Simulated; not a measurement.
Relaxation of Mg(vinyl)2 (C4H6Mg) with RKS PBE0-D4/def2-SVP.

```sh
$ dft run in.yaml --threads 4 --pin off --events-out ev --progress --plain --max-ram 3916MiB
```

```yaml
crystal:
  periodic: [false, false, false]
  atoms:
    - {symbol: Mg, position_ang: [0.482270, -1.088560, -0.285980]}
    - {symbol: C, position_ang: [-0.063770, -0.137800, 1.510840]}
    - {symbol: C, position_ang: [0.256820, -0.621520, 2.700880]}
    - {symbol: H, position_ang: [-0.638390, 0.795670, 1.521490]}
    - {symbol: H, position_ang: [0.823090, -1.538240, 2.826450]}
    - {symbol: H, position_ang: [-0.026560, -0.132170, 3.634120]}
    - {symbol: C, position_ang: [0.178060, -0.326920, -2.219410]}
    - {symbol: C, position_ang: [-0.306620, 0.902920, -2.178330]}
    - {symbol: H, position_ang: [0.337970, -0.748700, -3.213580]}
    - {symbol: H, position_ang: [-0.499370, 1.407620, -1.230630]}
    - {symbol: H, position_ang: [-0.543500, 1.487700, -3.065840]}
basis:
  gaussian: {orbitals: def2-SVP}
hamiltonian: {xc: pbe0, dispersion: d4}
scf: {omitted_lower_state_checks: [starts]}
output: {orbitals: {seedname: orbitals}}
relax: {f_tol: 0.02, max_steps: 100}
```

It took 38 s on 4 threads of AMD EPYC 7R43 on a shared host.

Positions (Å) and forces (eV/Å) at steps 1, 2, 3, 4, 5, 6, 7, 8, 9, 10, 11, 12, 13, 14, 15, 16, 17 of 17:

```xyz
11
step=1 energy=-9674.5258 eV
Mg    0.482   -1.089   -0.286   -0.496    0.954   -0.184
C    -0.064   -0.138    1.511    0.115   -0.297   -0.975
C     0.257   -0.622    2.701    0.035   -0.039    0.836
H    -0.638    0.796    1.521   -0.101    0.152   -0.109
H     0.823   -1.538    2.826    0.263   -0.431    0.142
H    -0.027   -0.132    3.634   -0.048    0.111    0.354
C     0.178   -0.327   -2.219    0.662   -1.534   -0.037
C    -0.307    0.903   -2.178   -0.275    0.702    0.297
H     0.338   -0.749   -3.214    0.050   -0.119   -0.254
H    -0.499    1.408   -1.231   -0.102    0.270    0.256
H    -0.543    1.488   -3.066   -0.103    0.231   -0.327
11
step=2 energy=-9674.7445 eV
Mg    0.390   -0.920   -0.311   -0.242    0.473   -0.072
C    -0.065   -0.169    1.600    0.206   -0.359   -0.253
C     0.269   -0.659    2.802   -0.021    0.079    0.077
H    -0.635    0.772    1.614   -0.062    0.094    0.069
H     0.838   -1.586    2.927    0.059   -0.103    0.015
H     0.003   -0.162    3.745   -0.032    0.020    0.067
C     0.197   -0.331   -2.307    0.211   -0.538    0.199
C    -0.305    0.910   -2.274   -0.041    0.092   -0.017
H     0.363   -0.775   -3.297    0.014   -0.008   -0.031
H    -0.504    1.431   -1.327   -0.060    0.136    0.033
H    -0.552    1.489   -3.172   -0.032    0.115   -0.087
11
step=3 energy=-9674.8240 eV
Mg    0.293   -0.753   -0.297   -0.061    0.118    0.025
C    -0.057   -0.168    1.677    0.066   -0.035   -0.095
C     0.306   -0.693    2.858   -0.176   -0.080    0.020
H    -0.646    0.765    1.748    0.022   -0.033    0.117
H     0.875   -1.630    2.943    0.036    0.064   -0.012
H     0.016   -0.247    3.823    0.084   -0.007   -0.063
C     0.177   -0.338   -2.324   -0.013    0.113    0.100
C    -0.312    0.920   -2.373    0.101   -0.151   -0.131
H     0.400   -0.826   -3.285   -0.044    0.059    0.088
H    -0.556    1.496   -1.461   -0.010   -0.016   -0.131
H    -0.496    1.475   -3.309   -0.005   -0.031    0.083
11
step=4 energy=-9674.8163 eV rejected
Mg    0.209   -0.588   -0.260    0.037   -0.074    0.042
C    -0.090   -0.159    1.757   -0.293    0.018    0.158
C     0.257   -0.788    2.896    0.894    0.457    0.054
H    -0.667    0.778    1.920    0.084   -0.202    0.066
H     0.936   -1.665    2.908   -0.481    0.075   -0.018
H     0.101   -0.327    3.895   -0.214   -0.327   -0.291
C     0.195   -0.313   -2.308   -0.241    0.490   -0.097
C    -0.291    0.942   -2.483   -0.072   -0.328   -0.066
H     0.423   -0.885   -3.226    0.017    0.149    0.200
H    -0.600    1.590   -1.630    0.178   -0.142   -0.268
H    -0.473    1.415   -3.469    0.093   -0.115    0.220
11
step=5 energy=-9674.8534 eV
Mg    0.253   -0.678   -0.275   -0.012    0.034    0.020
C    -0.073   -0.158    1.711   -0.052    0.080    0.003
C     0.308   -0.722    2.869   -0.023   -0.050    0.060
H    -0.664    0.771    1.835    0.055   -0.084    0.070
H     0.894   -1.653    2.914   -0.024    0.074   -0.005
H     0.048   -0.295    3.852    0.050   -0.060   -0.087
C     0.183   -0.326   -2.308   -0.048    0.103   -0.020
C    -0.308    0.926   -2.424    0.044   -0.036   -0.078
H     0.413   -0.853   -3.247   -0.021    0.054    0.101
H    -0.571    1.545   -1.543    0.016   -0.052   -0.151
H    -0.483    1.441   -3.385    0.013   -0.061    0.087
11
step=6 energy=-9674.8763 eV
Mg    0.221   -0.613   -0.250   -0.006    0.004    0.008
C    -0.089   -0.143    1.746   -0.084    0.149    0.110
C     0.316   -0.745    2.876    0.006   -0.051    0.048
H    -0.680    0.780    1.923    0.072   -0.131    0.015
H     0.912   -1.671    2.881   -0.041    0.074   -0.004
H     0.072   -0.352    3.878    0.048   -0.065   -0.086
C     0.176   -0.314   -2.290   -0.010    0.113   -0.100
C    -0.303    0.934   -2.474   -0.047    0.028   -0.015
H     0.427   -0.875   -3.203   -0.024    0.032    0.103
H    -0.589    1.591   -1.628    0.043   -0.077   -0.160
H    -0.463    1.408   -3.459    0.043   -0.076    0.081
11
step=7 energy=-9674.9030 eV
Mg    0.181   -0.522   -0.212    0.002    0.007    0.003
C    -0.108   -0.114    1.802   -0.127    0.112    0.252
C     0.327   -0.778    2.888    0.033    0.014   -0.021
H    -0.709    0.788    2.049    0.135   -0.172   -0.043
H     0.933   -1.697    2.829   -0.065    0.102   -0.005
H     0.111   -0.439    3.916    0.024   -0.082   -0.109
C     0.176   -0.286   -2.264   -0.149    0.156   -0.195
C    -0.315    0.940   -2.548    0.152    0.106    0.052
H     0.441   -0.907   -3.136   -0.004    0.061    0.137
H    -0.606    1.662   -1.756    0.016   -0.166   -0.204
H    -0.430    1.352   -3.568   -0.018   -0.140    0.134
11
step=8 energy=-9674.9166 eV
Mg    0.114   -0.400   -0.161    0.004    0.001    0.010
C    -0.144   -0.083    1.878   -0.002    0.084    0.430
C     0.347   -0.816    2.901   -0.080    0.049   -0.100
H    -0.734    0.802    2.211    0.156   -0.290   -0.095
H     0.962   -1.724    2.753   -0.144    0.206    0.015
H     0.160   -0.561    3.962    0.075   -0.070   -0.240
C     0.158   -0.249   -2.228   -0.021    0.440   -0.381
C    -0.272    0.969   -2.641   -0.428   -0.203    0.069
H     0.458   -0.944   -3.039   -0.067    0.173    0.241
H    -0.653    1.741   -1.928    0.304   -0.284   -0.338
H    -0.396    1.265   -3.708    0.204   -0.106    0.390
11
step=9 energy=-9674.9584 eV
Mg    0.052   -0.281   -0.109    0.006    0.002    0.079
C    -0.171   -0.063    1.950   -0.023   -0.073   -0.243
C     0.365   -0.850    2.895   -0.010    0.007    0.059
H    -0.779    0.778    2.316    0.017    0.072    0.197
H     0.970   -1.736    2.656    0.035    0.038    0.014
H     0.236   -0.666    3.971   -0.023   -0.038    0.013
C     0.131   -0.176   -2.178    0.092   -0.115    0.212
C    -0.297    0.976   -2.722    0.002   -0.034   -0.149
H     0.475   -0.965   -2.863   -0.096    0.119   -0.132
H    -0.640    1.824   -2.109   -0.037   -0.001   -0.051
H    -0.342    1.160   -3.806    0.037    0.023    0.001
11
step=10 energy=-9674.9796 eV
Mg    0.026   -0.196   -0.062   -0.050    0.064    0.034
C    -0.181   -0.050    2.009    0.078   -0.104   -0.024
C     0.377   -0.883    2.906   -0.041    0.062    0.012
H    -0.780    0.757    2.462   -0.018    0.024    0.013
H     1.005   -1.742    2.630   -0.005    0.014   -0.050
H     0.243   -0.760    3.991    0.007   -0.021    0.011
C     0.102   -0.122   -2.142   -0.028    0.105   -0.023
C    -0.295    0.982   -2.804    0.014   -0.035    0.026
H     0.449   -0.941   -2.790    0.013   -0.029   -0.032
H    -0.669    1.886   -2.298    0.023   -0.057    0.002
H    -0.278    1.068   -3.902    0.006   -0.025    0.030
11
step=11 energy=-9674.9751 eV rejected
Mg   -0.068   -0.042   -0.009    0.040   -0.007    0.018
C    -0.207   -0.019    2.079    0.102   -0.166    0.155
C     0.396   -0.913    2.891   -0.105    0.137   -0.087
H    -0.805    0.740    2.614    0.040   -0.063   -0.032
H     1.032   -1.736    2.522   -0.093    0.116    0.012
H     0.292   -0.885    3.991    0.031   -0.003   -0.154
C     0.083   -0.066   -2.093   -0.175    0.372   -0.409
C    -0.280    0.980   -2.877    0.094   -0.304    0.113
H     0.445   -0.948   -2.659   -0.044    0.173    0.096
H    -0.675    1.934   -2.474    0.128   -0.271   -0.080
H    -0.213    0.954   -3.986   -0.020    0.016    0.368
11
step=12 energy=-9674.9829 eV
Mg   -0.004   -0.158   -0.047    0.006    0.006   -0.125
C    -0.189   -0.041    2.015   -0.001    0.018    0.097
C     0.380   -0.884    2.893    0.002   -0.004    0.009
H    -0.788    0.757    2.484   -0.018    0.000    0.022
H     1.012   -1.730    2.588   -0.007   -0.003   -0.011
H     0.255   -0.787    3.983    0.010   -0.005   -0.010
C     0.098   -0.119   -2.127   -0.001    0.012    0.006
C    -0.290    0.976   -2.806    0.005    0.018   -0.015
H     0.449   -0.946   -2.764   -0.001   -0.012    0.013
H    -0.662    1.886   -2.313    0.001   -0.021   -0.002
H    -0.263    1.046   -3.905    0.004   -0.009    0.017
11
step=13 energy=-9674.9853 eV
Mg   -0.040   -0.109   -0.033   -0.011    0.003    0.009
C    -0.221   -0.005    2.046   -0.016    0.021   -0.049
C     0.384   -0.880    2.868    0.016   -0.022   -0.006
H    -0.818    0.762    2.567    0.009   -0.008   -0.035
H     1.013   -1.704    2.500    0.008   -0.009    0.012
H     0.294   -0.838    3.964    0.002   -0.003   -0.004
C     0.097   -0.124   -2.117    0.009   -0.033    0.057
C    -0.275    0.963   -2.814   -0.011    0.031    0.000
H     0.451   -0.964   -2.737   -0.003    0.004    0.037
H    -0.650    1.877   -2.331   -0.005    0.020   -0.024
H    -0.235    1.023   -3.913    0.002   -0.005    0.003
11
step=14 energy=-9674.9873 eV
Mg   -0.063   -0.075   -0.017   -0.014   -0.007   -0.025
C    -0.229   -0.006    2.058    0.009   -0.016    0.062
C     0.390   -0.889    2.862    0.002    0.012   -0.031
H    -0.827    0.752    2.592    0.022   -0.022   -0.015
H     1.022   -1.704    2.476   -0.018    0.028    0.025
H     0.314   -0.862    3.961   -0.005   -0.004   -0.041
C     0.081   -0.105   -2.096    0.009    0.062   -0.049
C    -0.269    0.967   -2.832   -0.029   -0.067    0.017
H     0.444   -0.964   -2.685   -0.017    0.041    0.025
H    -0.656    1.896   -2.386    0.034   -0.026   -0.023
H    -0.207    0.991   -3.932    0.009   -0.001    0.054
11
step=15 energy=-9674.9860 eV rejected
Mg   -0.087   -0.055   -0.008    0.029    0.014    0.006
C    -0.231   -0.003    2.068    0.016   -0.030    0.069
C     0.398   -0.893    2.858   -0.045    0.010   -0.030
H    -0.832    0.743    2.615    0.011   -0.027   -0.010
H     1.035   -1.698    2.462   -0.017    0.025    0.008
H     0.316   -0.887    3.956    0.019    0.016   -0.029
C     0.079   -0.088   -2.083   -0.103    0.073   -0.108
C    -0.280    0.962   -2.846    0.186    0.007    0.057
H     0.440   -0.961   -2.652   -0.010    0.024    0.006
H    -0.640    1.914   -2.423   -0.036   -0.091   -0.025
H    -0.197    0.966   -3.945   -0.050   -0.023    0.056
11
step=16 energy=-9674.9881 eV
Mg   -0.074   -0.066   -0.013   -0.002    0.000    0.000
C    -0.231   -0.007    2.063    0.001   -0.003    0.002
C     0.394   -0.891    2.860    0.000    0.002   -0.002
H    -0.831    0.744    2.602    0.000   -0.001    0.001
H     1.029   -1.701    2.471    0.001    0.000   -0.001
H     0.317   -0.871    3.957   -0.001   -0.001   -0.001
C     0.078   -0.096   -2.090   -0.001    0.004   -0.001
C    -0.270    0.966   -2.838    0.000   -0.004   -0.001
H     0.438   -0.961   -2.669   -0.001    0.001    0.002
H    -0.648    1.904   -2.405    0.002    0.001   -0.002
H    -0.202    0.978   -3.937    0.001   -0.002    0.002
11
step=17 energy=-9674.9882 eV
Mg   -0.086   -0.051   -0.007    0.002    0.000    0.004
C    -0.237   -0.005    2.069    0.003   -0.003    0.005
C     0.397   -0.892    2.855   -0.004    0.003   -0.002
H    -0.840    0.738    2.619    0.001   -0.004   -0.001
H     1.036   -1.694    2.457   -0.003    0.004    0.001
H     0.325   -0.883    3.954    0.002    0.001   -0.004
C     0.072   -0.090   -2.083   -0.004    0.006   -0.007
C    -0.266    0.966   -2.845    0.004   -0.003    0.002
H     0.431   -0.963   -2.652   -0.002    0.001    0.001
H    -0.641    1.910   -2.424    0.000   -0.003   -0.001
H    -0.193    0.964   -3.943    0.000   -0.001    0.003
```
